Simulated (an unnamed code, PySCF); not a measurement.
Pulling on the Mg1–H2 bond in BrHMg (SMILES [MgH][Br]) (multiplicity 1 held, fragments rigid). Energies count from the point at 1.681 Å.
Geometry at that point (charge 0, multiplicity 1):
```
atom   x (Å)   y (Å)    z (Å)
----  ------  ------  -------
Mg    0.0000  0.0000  -1.6767
H     0.0000  0.0000  -3.3577
Br    0.0000  0.0000   0.6708
```

Restricted levels (R-, RO-) in cc, def2 and unpolarised 6-31G sets keep to the state of the molecule at rest. U- levels take the lowest unrestricted solution at each point, which mixes spins at long bonds. Active spaces are followed from a long bond inwards. Curves can end on different states.

Cores are frozen in the correlated methods. Filled d and f shells under p-block atoms count as core. Rows in LANL2DZ carry no dispersion term and start afresh at each structure. LANL2DZ brings its own core potentials from Na on.

The values were computed with the unnamed code (Gaussian orbitals); PySCF for LANL2DZ rows. Each number belongs to the level named beside it.

```tsv
level	energy at R = 5.379 Å (kcal/mol)
U-B3LYP/LANL2DZ	70.90
R-B3LYP/def2-TZVPPD	101.79
U-B3LYP/def2-TZVPPD	70.82
R-wB97X-V/def2-TZVPPD	127.43
R-MP2/def2-TZVPPD	99.54
U-SCS-MP2/def2-TZVPPD	69.38
R-CCSD/def2-TZVPPD	73.84
R-CCSD(T)/def2-TZVPPD	65.18
CASSCF(2,2)/def2-TZVPPD	…
```

At a bond this long, coupled cluster on a closed-shell reference breaks down (CCSD tends to end too high, CCSD(T) to turn over and fall), so the R-CCSD and R-CCSD(T) values reflect a failure of the method and are not the bond's true energy.

Problem. Some entries are withheld; supply them.

Solution. 
- CASSCF(2,2)/def2-TZVPPD, energy at R = 5.379 Å (kcal/mol): 60.01

Doubts at one or more of the structures used: a spin-contaminated determinant (U-B3LYP/LANL2DZ, U-B3LYP/def2-TZVPPD, U-SCS-MP2/def2-TZVPPD); a restricted determinant that unrestricted orbitals would lower (R-B3LYP/def2-TZVPPD, R-wB97X-V/def2-TZVPPD, R-MP2/def2-TZVPPD, R-CCSD/def2-TZVPPD, R-CCSD(T)/def2-TZVPPD); other coupled-cluster roots lie near (R-CCSD/def2-TZVPPD, R-CCSD(T)/def2-TZVPPD); T1 above 0.05 (R-CCSD/def2-TZVPPD, R-CCSD(T)/def2-TZVPPD).

The unnamed code is a quantum-chemistry and plane-wave program.
